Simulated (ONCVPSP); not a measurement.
# Building the ONCV potential for Pr (LDA (Perdew-Zunger), fully relativistic).

Input for ONCVPSP 4.0.1:

```
# ATOM AND REFERENCE CONFIGURATION
# atsym  z   nc   nv     iexc    psfile
  Pr 59.00   10    3        3      upf
#
#   n    l    f
    1    0    2.00
    2    0    2.00
    2    1    6.00
    3    0    2.00
    3    1    6.00
    3    2   10.00
    4    0    2.00
    4    1    6.00
    4    2   10.00
    5    0    2.00
    4    3    3.00
    5    1    6.00
    6    0    2.00
#
# PSEUDOPOTENTIAL AND OPTIMIZATION
# lmax
    3
#
#   l,   rc,      ep,       ncon, nbas, qcut
    0    4.00    0.00    4    9    1.30
    1    2.30    0.00    4    7    5.00
    2    3.10    0.39    3    7    3.30
    3    1.15    0.00    4    9   16.40
#
# LOCAL POTENTIAL
# lloc, lpopt,  rc(5),   dvloc0
    4    5    0.75    1.00
#
# VANDERBILT-KLEINMAN-BYLANDER PROJECTORs
# l, nproj, debl
    0    2    3.90
    1    2    0.70
    2    2    2.50
    3    2    1.60
#
# MODEL CORE CHARGE
# icmod, fcfact, rcfact
    0    0.00    0.00
#
# LOG DERIVATIVE ANALYSIS
# epsh1, epsh2, depsh
   -2.00    5.00    0.02
#
# OUTPUT GRID
# rlmax, drl
    6.00    0.01
#
# TEST CONFIGURATIONS
# ncnf
    4
# nvcnf
#   n    l    f
    3
    4    3    3.00
    5    1    6.00
    6    0    1.00
#
    3
    4    3    3.00
    5    1    6.00
    6    0    0.00
#
    3
    4    3    2.00
    5    1    6.00
    6    0    0.00
#
    3
    4    3    3.00
    5    1    5.00
    6    0    2.00
#
```

Command:

```bash
oncvpspr.x < Pr.dat > Pr.out
```

Resulting log (shortened: citation, most of the input echo, consistency checks and plot data are left out):

```
ONCVPSP  (Optimized Norm-Conservinng Vanderbilt PSeudopotential)
relativistic version 4.0.1

#   n    l    f        energy (Ha)
    1    0    2.00    -1.5338259D+03
    2    0    2.00    -2.4668809D+02
    2    1    6.00    -2.1554136D+02    -2.3324147D+02
    3    0    2.00    -5.3202046D+01
    3    1    6.00    -4.3967467D+01    -4.7472455D+01
    3    2   10.00    -3.3178629D+01    -3.3934893D+01
    4    0    2.00    -1.0558851D+01
    4    1    6.00    -7.6555818D+00    -8.4152763D+00
    4    2   10.00    -3.9976451D+00    -4.1308507D+00
    5    0    2.00    -1.4360536D+00
    4    3    3.00    -4.7165793D-02    -5.9728715D-02
    5    1    6.00    -7.5984309D-01    -8.6382771D-01
    6    0    2.00    -1.3210352D-01

Reference configufation results
  iterations    30
  all-electron total energy (Ha)   -9.23587912D+03

Begin loop to  construct optimized pseudo wave functions
and semi-local pseudopoentials for all angular momenta

   Wellstate for l =  0  n = 11 kap= -1
     eigenvalue =   3.7679
     asymptotic potential =   4.2679
     half-point radius =  6.7393

Calculating optimized projector #   1

 for l=   0

    Fraction of norm inside rc  0.430748
    Optimizing pswf for qcut=   1.30 a_B^-1,  ecut=   0.84 Ha
    Residual kinetic energy error=  4.37D-03 Ha

    Energy error per electron        Cutoff
         Ha          eV             Ha
         0.01000     0.27211        0.54
         0.00100     0.02721        2.82
         0.00010     0.00272       13.15
         0.00001     0.00027       16.28

Calculating optimized projector #   2

 for l=   0

    Fraction of norm inside rc  0.173065
    Optimizing pswf for qcut=   1.30 a_B^-1,  ecut=   0.84 Ha
    Residual kinetic energy error=  8.25D-01 Ha

    Energy error per electron        Cutoff
         Ha          eV             Ha
         0.01000     0.27211       16.14
         0.00100     0.02721       20.18
         0.00010     0.00272       27.97
         0.00001     0.00027       43.91

WARNING wellstate: negative energy specified for n= 6 l=  1
WARNING scattering state with energy  0.25000000
WARNING will be used for the first projector

   Wellstate for l =  1  n =  6 kap= -2
     eigenvalue =   0.2500
     asymptotic potential =   0.7500
     half-point radius =  4.5061

Calculating optimized projector #   1

 for l=   1

    Fraction of norm inside rc  0.807884
    Optimizing pswf for qcut=   4.99 a_B^-1,  ecut=  12.46 Ha
    Residual kinetic energy error=  3.06D-05 Ha

    Energy error per electron        Cutoff
         Ha          eV             Ha
         0.01000     0.27211        3.76
         0.00100     0.02721        8.37
         0.00010     0.00272       11.16
         0.00001     0.00027       22.64

Calculating optimized projector #   2

 for l=   1

    Fraction of norm inside rc  0.126116
    Optimizing pswf for qcut=   4.99 a_B^-1,  ecut=  12.46 Ha
    Residual kinetic energy error=  5.54D-05 Ha

    Energy error per electron        Cutoff
         Ha          eV             Ha
         0.01000     0.27211        3.64
         0.00100     0.02721        8.55
         0.00010     0.00272       11.73
         0.00001     0.00027       20.14

   Wellstate for l =  1  n =  6 kap=  1
     eigenvalue =  -0.1638

Calculating optimized projector #   1

 for l=   1

    Fraction of norm inside rc  0.849076
    Optimizing pswf for qcut=   4.99 a_B^-1,  ecut=  12.46 Ha
    Residual kinetic energy error=  2.32D-05 Ha

    Energy error per electron        Cutoff
         Ha          eV             Ha
         0.01000     0.27211        4.17
         0.00100     0.02721        5.86
         0.00010     0.00272       10.69
         0.00001     0.00027       19.56

Calculating optimized projector #   2

 for l=   1

    Fraction of norm inside rc  0.120898
    Optimizing pswf for qcut=   4.99 a_B^-1,  ecut=  12.46 Ha
    Residual kinetic energy error=  5.26D-05 Ha

    Energy error per electron        Cutoff
         Ha          eV             Ha
         0.01000     0.27211        3.94
         0.00100     0.02721        6.03
         0.00010     0.00272       11.56
         0.00001     0.00027       20.73

WARNING wellstate: localized bound state found for n= 5 l= 2
WARNING this state with energy -0.07696133
WARNING will be used for the first projector

   Wellstate for l =  2  n =  8 kap= -3
     eigenvalue =   2.4230
     asymptotic potential =   2.9230
     half-point radius =  5.2992

Calculating optimized projector #   1

 for l=   2

    Fraction of norm inside rc  0.529670
    Optimizing pswf for qcut=   3.30 a_B^-1,  ecut=   5.44 Ha
    Residual kinetic energy error=  2.18D-04 Ha

    Energy error per electron        Cutoff
         Ha          eV             Ha
         0.01000     0.27211        3.45
         0.00100     0.02721        4.77
         0.00010     0.00272        7.33
         0.00001     0.00027       20.82

Calculating optimized projector #   2

 for l=   2

    Fraction of norm inside rc  0.222824
    Optimizing pswf for qcut=   3.30 a_B^-1,  ecut=   5.44 Ha
    Residual kinetic energy error=  1.61D-02 Ha

    Energy error per electron        Cutoff
         Ha          eV             Ha
         0.01000     0.27211        5.74
         0.00100     0.02721       16.91
         0.00010     0.00272       27.95
         0.00001     0.00027       53.67

   Wellstate for l =  2  n =  5 kap=  2
     eigenvalue =   0.3900

   Wellstate for l =  2  n =  8 kap=  2
     eigenvalue =   2.4171

Calculating optimized projector #   1

 for l=   2

    Fraction of norm inside rc  0.554121
    Optimizing pswf for qcut=   3.30 a_B^-1,  ecut=   5.44 Ha
    Residual kinetic energy error=  2.63D-04 Ha

    Energy error per electron        Cutoff
         Ha          eV             Ha
         0.01000     0.27211        3.53
         0.00100     0.02721        4.87
         0.00010     0.00272        8.61
         0.00001     0.00027       23.03

Calculating optimized projector #   2

 for l=   2

    Fraction of norm inside rc  0.223892
    Optimizing pswf for qcut=   3.30 a_B^-1,  ecut=   5.44 Ha
    Residual kinetic energy error=  1.86D-02 Ha

    Energy error per electron        Cutoff
         Ha          eV             Ha
         0.01000     0.27211        5.83
         0.00100     0.02721       17.92
         0.00010     0.00272       30.42
         0.00001     0.00027       56.59

   Wellstate for l =  3  n =  5 kap= -4
     eigenvalue =   1.5528
     asymptotic potential =   2.0528
     half-point radius =  2.6436

Calculating optimized projector #   1

 for l=   3

    Fraction of norm inside rc  0.598431
    Optimizing pswf for qcut=  16.39 a_B^-1,  ecut= 134.29 Ha
    Residual kinetic energy error=  1.45D-04 Ha

    Energy error per electron        Cutoff
         Ha          eV             Ha
         0.01000     0.27211       85.09
         0.00100     0.02721      100.08
         0.00010     0.00272      324.35

Calculating optimized projector #   2

 for l=   3

    Fraction of norm inside rc  0.136649
    Optimizing pswf for qcut=  16.39 a_B^-1,  ecut= 134.29 Ha
    Residual kinetic energy error=  2.71D-07 Ha

    Energy error per electron        Cutoff
         Ha          eV             Ha
         0.01000     0.27211       83.04
         0.00100     0.02721       99.41
         0.00010     0.00272      112.24
         0.00001     0.00027      121.70

   Wellstate for l =  3  n =  5 kap=  3
     eigenvalue =   1.5403

Calculating optimized projector #   1

 for l=   3

    Fraction of norm inside rc  0.609569
    Optimizing pswf for qcut=  16.39 a_B^-1,  ecut= 134.29 Ha
    Residual kinetic energy error=  8.71D-05 Ha

    Energy error per electron        Cutoff
         Ha          eV             Ha
         0.01000     0.27211       87.03
         0.00100     0.02721      102.35
         0.00010     0.00272      124.35

Calculating optimized projector #   2

 for l=   3

    Fraction of norm inside rc  0.135259
    Optimizing pswf for qcut=  16.39 a_B^-1,  ecut= 134.29 Ha
    Residual kinetic energy error=  4.62D-07 Ha

    Energy error per electron        Cutoff
         Ha          eV             Ha
         0.01000     0.27211       84.30
         0.00100     0.02721      100.70
         0.00010     0.00272      113.64
         0.00001     0.00027      123.02

Construct Vanderbilt / Kleinmman-Bylander projectors

B matrix Hermiticity error, ll=  0  kap= -1
   1   2    8.6641D-05

  Orthonormal projector coefficients  1.4536E+01  3.9296E-01

B matrix Hermiticity error, ll=  1  kap= -2
   1   2    9.0173D-05

  Orthonormal projector coefficients  1.2617E+01  7.5780E-01

B matrix Hermiticity error, ll=  1  kap=  1
   1   2    1.0046D-04

  Orthonormal projector coefficients  1.3083E+01  7.5863E-01

B matrix Hermiticity error, ll=  2  kap= -3
   1   2    7.5146D-05

  Orthonormal projector coefficients  4.7054E+00 -2.1319E+00

B matrix Hermiticity error, ll=  2  kap=  2
   1   2    7.8286D-05

  Orthonormal projector coefficients  5.0184E+00 -1.8082E+00

B matrix Hermiticity error, ll=  3  kap= -4
   1   2    3.4557D-04

  Orthonormal projector coefficients -1.1180E+01 -4.2080E+00

B matrix Hermiticity error, ll=  3  kap=  3
   1   2    3.5079D-04

  Orthonormal projector coefficients -1.1075E+01 -3.7765E+00

 Orthonormal scalar projector coefficients, l =  1
  1.2764E+01  7.5996E-01  6.9615E-03  8.7917E-05

 Orthonormal spin-orbit projector coefficients, l =  1
 -6.6315E-01  3.2589E-01  2.9749E-02 -3.6935E-03

 Orthonormal scalar projector coefficients, l =  2
  4.8252E+00 -1.9962E+00 -7.8586E-04  6.2933E-06

 Orthonormal spin-orbit projector coefficients, l =  2
 -2.8899E-01  2.4052E-02  1.0530E-02 -2.8928E-04

 Orthonormal scalar projector coefficients, l =  3
 -1.1128E+01 -4.0259E+00 -3.6767E-03 -6.4034E-05

 Orthonormal spin-orbit projector coefficients, l =  3
 -2.2942E-01  6.8633E-02  1.3051E-02 -5.7030E-03

Pseudoatom total energy  -32.000919

Diagnostic tests using Vanderbilt-Kleinman-Bylander pseudopotentials
  relativistic with J = L +/- 1/2 projectors

   l  kap   rcore       rmatch      e in        delta e    norm test   slope test

   0  -1   4.0004411   4.1219032  -0.1321035  -0.0000001   0.9999909   0.9999959
run_diag_r: lschvkbbe ERROR   2   0  -1  60  3.76789648E+00  3.94452460E+00
   0  -1   4.0004411   4.1219032   3.7678965   0.1766281   6.1326008   2.6188672

   1  -2   2.3072447   2.3772977  -0.7598431  -0.0000018   1.0000759   1.0000855
   1   1   2.3072447   2.3772977  -0.8638277  -0.0000002   1.0000866   1.0000879
   1  -2   2.3072447   2.3772977   0.2500000   0.0000033   1.0001911   1.0001911
   1   1   2.3072447   2.3772977   0.2190998   0.0000051   1.0001905   1.0001905

   2  -3   3.1116640   3.2061409  -0.0769613  -0.0000209   0.9999675   0.9996340
   2   2   3.1116640   3.2061409  -0.0829332  -0.0000223   0.9999693   0.9996339
   2  -3   3.1116640   3.2061409   2.4230387  -0.0000976   0.9999693   0.9999693
   2   2   3.1116640   3.2061409   2.4152400  -0.0001001   0.9999552   0.9999552

   3  -4   1.1527308   1.1877302  -0.0471658  -0.0000014   1.0001764   1.0001961
   3   3   1.1527308   1.1877302  -0.0597287   0.0000851   1.0002251   1.0000105
   3  -4   1.1527308   1.1877302   1.5528342  -0.0000152   1.0004865   1.0004865
   3   3   1.1527308   1.1877302   1.5479439  -0.0000153   1.0004884   1.0004884

Diagnostic tests using Vanderbilt-Kleinman-Bylander pseudopotentials
  relativistic with scalar and spin-orbit non-local projectors

   l  kap   rcore       rmatch      e in        delta e    norm test   slope test

   0  -1   4.0004411   4.1219032  -0.1321035  -0.0000001   0.9999909   0.9999959
run_diag_r: lschvkbbe ERROR   2   0  -1  60  3.76789648E+00  3.94452460E+00
   0  -1   4.0004411   4.1219032   3.7678965   0.1766281   6.1326008   2.6188672

   1  -2   2.3072447   2.3772977  -0.7598431  -0.0000242   1.0000606   1.0000412
   1   1   2.3072447   2.3772977  -0.8638277  -0.0000159   1.0000759   1.0000607
   1  -2   2.3072447   2.3772977   0.2500000  -0.0000522   1.0002726   1.0002726
   1   1   2.3072447   2.3772977   0.2190998  -0.0001171   1.0003176   1.0003176

   2  -3   3.1116640   3.2061409  -0.0769613   0.0001611   0.9999737   1.0026608
   2   2   3.1116640   3.2061409  -0.0829332   0.0001724   0.9999242   1.0023840
   2  -3   3.1116640   3.2061409   2.4230387  -0.0000835   1.0000078   1.0000078
   2   2   3.1116640   3.2061409   2.4152400  -0.0000893   0.9999892   0.9999892

   3  -4   1.1527308   1.1877302  -0.0471658   0.0003092   1.0002327   1.0009020
   3   3   1.1527308   1.1877302  -0.0597287   0.0004032   1.0002652   1.0006793
   3  -4   1.1527308   1.1877302   1.5528342   0.0005956   1.0004826   1.0004826
   3   3   1.1527308   1.1877302   1.5479439   0.0005947   1.0004869   1.0004869

Ghost test for J = L + 1/2

 Testing for bound ghosts
   n   l    E NL Schr. Eq   E Basis Diag.   E Cutoff

       0                      -21.717229     21.70  WARNING - GHOST(-)
       0                       -4.020937     21.70  WARNING - GHOST(-)
   1   0       -0.132104       -0.131794     21.70

       1                       -7.260957     41.96  WARNING - GHOST(-)
   2   1       -0.759845       -0.759821     41.96

       2                       -2.670876     26.62  WARNING - GHOST(-)
   3   2       -0.076982       -0.075251     26.62

   4   3       -0.047167       -0.029039    371.10

 Testing for highly-localized positive-energy ghosts
       l    <radius>/rc     E Basis Diag.   E Cutoff

       0        0.581067        3.932297     21.70  WARNING - GHOST(+)

Ghost test for J = L - 1/2

 Testing for bound ghosts
   n   l    E NL Schr. Eq   E Basis Diag.   E Cutoff

       0                      -21.717229     21.70  WARNING - GHOST(-)
       0                       -4.020937     21.70  WARNING - GHOST(-)
   1   0       -0.132104       -0.131794     21.70

       1                       -6.430456     41.96  WARNING - GHOST(-)
   2   1       -0.863828       -0.863812     41.96

       2                       -2.124250     26.62  WARNING - GHOST(-)
   3   2       -0.082955       -0.081487     26.62

   4   3       -0.059644       -0.042770    371.10

 Testing for highly-localized positive-energy ghosts
       l    <radius>/rc     E Basis Diag.   E Cutoff

       0        0.581067        3.932297     21.70  WARNING - GHOST(+)

Test configuration 0

   n   l kap    f        eae           eps        diff
   1   0  -1  2.0000-1533.82588379
   2   0  -1  2.0000 -246.68808576
   2   1  -2  4.0000 -215.54135984
   2   1   1  2.0000 -233.24146987
   3   0  -1  2.0000  -53.20204563
   3   1  -2  4.0000  -43.96746723
   3   1   1  2.0000  -47.47245514
   3   2  -3  6.0000  -33.17862908
   3   2   2  4.0000  -33.93489309
   4   0  -1  2.0000  -10.55885145
   4   1  -2  4.0000   -7.65558177
   4   1   1  2.0000   -8.41527627
   4   2  -3  6.0000   -3.99764510
   4   2   2  4.0000   -4.13085072
   5   0  -1  2.0000   -1.43605364
   4   3  -4  1.7143   -0.04716579   -0.04716720   -1.41E-06
   4   3   3  1.2857   -0.05972872   -0.05964362    8.51E-05
   5   1  -2  4.0000   -0.75984309   -0.75984491   -1.82E-06
   5   1   1  2.0000   -0.86382771   -0.86382787   -1.60E-07
   6   0  -1  2.0000   -0.13210352   -0.13210365   -1.31E-07

    Total energies and differences
      AE_ref= -9.23587912E+03  AE_tst= -9.23587912E+03  dif=  0.00E+00
      PS_ref= -3.20009192E+01  PS_tst= -3.20009192E+01  dif=  2.13E-14
      PSP excitation error= -2.13E-14

Test configuration 1

   n   l kap    f        eae           eps        diff
   1   0  -1  2.0000-1534.04265181
   2   0  -1  2.0000 -246.90367259
   2   1  -2  4.0000 -215.75707413
   2   1   1  2.0000 -233.45726899
   3   0  -1  2.0000  -53.41611489
   3   1  -2  4.0000  -44.18155242
   3   1   1  2.0000  -47.68659869
   3   2  -3  6.0000  -33.39286447
   3   2   2  4.0000  -34.14915242
   4   0  -1  2.0000  -10.77345539
   4   1  -2  4.0000   -7.87044135
   4   1   1  2.0000   -8.62998990
   4   2  -3  6.0000   -4.21285137
   4   2   2  4.0000   -4.34600519
   5   0  -1  2.0000   -1.65416698
   4   3  -4  1.7143   -0.26238059   -0.26219621    1.84E-04
   4   3   3  1.2857   -0.27506849   -0.27476724    3.01E-04
   5   1  -2  4.0000   -0.97707742   -0.97812717   -1.05E-03
   5   1   1  2.0000   -1.08144863   -1.08239048   -9.42E-04
   6   0  -1  1.0000   -0.30618139   -0.30697383   -7.92E-04

    Total energies and differences
      AE_ref= -9.23587912E+03  AE_tst= -9.23566128E+03  dif=  2.18E-01
      PS_ref= -3.20009192E+01  PS_tst= -3.17831352E+01  dif=  2.18E-01
      PSP excitation error=  5.99E-05

Test configuration 2

psatom_r: WARNING lschvkbb convergence error n,l,kap,iter=   4   3  -4

ea(ii),et,emin,emax -4.716720E-02 -5.188392E-02 -5.188392E-02 -5.188392E-02

psatom_r: WARNING lschvkbb convergence error n,l,kap,iter=   4   3  -4

ea(ii),et,emin,emax -4.716720E-02 -4.245048E-02 -4.245048E-02 -4.245048E-02

psatom_r: WARNING lschvkbb convergence error n,l,kap,iter=   2   1  -2

ea(ii),et,emin,emax -7.648422E-01 -6.883580E-01 -6.883580E-01 -6.883580E-01

psatom_r: WARNING lschvkbb convergence error n,l,kap,iter=   4   3  -4

ea(ii),et,emin,emax -4.716720E-02 -4.245048E-02 -4.245048E-02 -4.245048E-02

psatom_r: WARNING lschvkbb convergence error n,l,kap,iter=   2   1  -2

ea(ii),et,emin,emax -7.648422E-01 -8.413264E-01 -8.413264E-01 -8.413264E-01

psatom_r: WARNING lschvkbb convergence error n,l,kap,iter=   1   0  -1

ea(ii),et,emin,emax -1.314877E-01 -1.190061E-01 -1.190061E-01 -1.190061E-01
run_config_r: WARNING for fully non-local PS atom,
 WARNING no output for configuration 3

Test configuration 3

psatom_r: WARNING lschvkbb convergence error n,l,kap,iter=   4   3  -4

ea(ii),et,emin,emax -4.716720E-02 -5.188392E-02 -5.188392E-02 -5.188392E-02

psatom_r: WARNING lschvkbb convergence error n,l,kap,iter=   4   3  -4

ea(ii),et,emin,emax -4.716720E-02 -4.245048E-02 -4.245048E-02 -4.245048E-02

psatom_r: WARNING lschvkbb convergence error n,l,kap,iter=   2   1  -2

ea(ii),et,emin,emax -7.704187E-01 -6.933768E-01 -6.933768E-01 -6.933768E-01

psatom_r: WARNING lschvkbb convergence error n,l,kap,iter=   4   3  -4

ea(ii),et,emin,emax -4.716720E-02 -4.245048E-02 -4.245048E-02 -4.245048E-02

psatom_r: WARNING lschvkbb convergence error n,l,kap,iter=   2   1  -2

ea(ii),et,emin,emax -7.704187E-01 -8.474605E-01 -8.474605E-01 -8.474605E-01

psatom_r: WARNING lschvkbb convergence error n,l,kap,iter=   1   0  -1

ea(ii),et,emin,emax -1.375018E-01 -1.384719E-01 -1.384719E-01 -1.384719E-01
run_config_r: WARNING for fully non-local PS atom,
 WARNING no output for configuration 4

Test configuration 4

psatom_r: WARNING lschvkbb convergence error n,l,kap,iter=   4   3  -4

ea(ii),et,emin,emax -4.716720E-02 -5.188392E-02 -5.188392E-02 -5.188392E-02

psatom_r: WARNING lschvkbb convergence error n,l,kap,iter=   4   3  -4

ea(ii),et,emin,emax -4.716720E-02 -4.245048E-02 -4.245048E-02 -4.245048E-02

psatom_r: WARNING lschvkbb convergence error n,l,kap,iter=   2   1  -2

ea(ii),et,emin,emax -7.647098E-01 -6.882388E-01 -6.882388E-01 -6.882388E-01

psatom_r: WARNING lschvkbb convergence error n,l,kap,iter=   4   3  -4

ea(ii),et,emin,emax -4.716720E-02 -4.245048E-02 -4.245048E-02 -4.245048E-02

psatom_r: WARNING lschvkbb convergence error n,l,kap,iter=   2   1  -2

ea(ii),et,emin,emax -7.647098E-01 -8.411808E-01 -8.411808E-01 -8.411808E-01

psatom_r: WARNING lschvkbb convergence error n,l,kap,iter=   1   0  -1

ea(ii),et,emin,emax -1.283977E-01 -1.196395E-01 -1.196395E-01 -1.196395E-01
run_config_r: WARNING for fully non-local PS atom,
 WARNING no output for configuration 5
```

Note: ghosts flagged at negative energy: s at -591.0 eV, s at -109.4 eV, p3/2 at -197.6 eV, d5/2 at -72.7 eV, p1/2 at -175.0 eV and 1 more; GHOST(+) flagged for s at 107.0 eV. A true bound ghost makes a file unfit for plane-wave use.

The run took about 9.3 s on one core of a shared server CPU.
